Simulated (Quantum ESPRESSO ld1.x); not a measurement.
The numbers below are computed, except where a source is named.
All-electron atom: U in [Rn] 5f3 7s2 7p1 (not the ground configuration). Code: ld1.x of Quantum ESPRESSO 7.5. Model: scalar-relativistic Kohn-Sham, LDA (Slater exchange, Perdew-Wang correlation), spin-polarised, spherical densities, point nucleus; open shells are filled with parallel spins first.

Normalised radial functions P(r) = r R(r), r in bohr:

r,5f down
0.002875,0.0000
0.004693,0.0000
0.007737,0.0000
0.01276,0.0003
0.02082,0.0015
0.03433,0.0081
0.0566,0.0367
0.09239,0.1272
0.1523,0.3127
0.2511,0.4197
0.4099,0.0832
0.6758,-0.5920
1.114,-0.8672
1.819,-0.6060
2.999,-0.2529
4.944,-0.0635
8.07,-0.0080
13.31,-0.0003

5f down (empty): eigenvalue -4.966 eV, 1 radial node at r = 0.438 bohr, <r> = 1.49 bohr, 90 % of the charge inside 2.44 bohr.

The run behind this took 2.2 s (wall time) on one thread (processor not recorded).
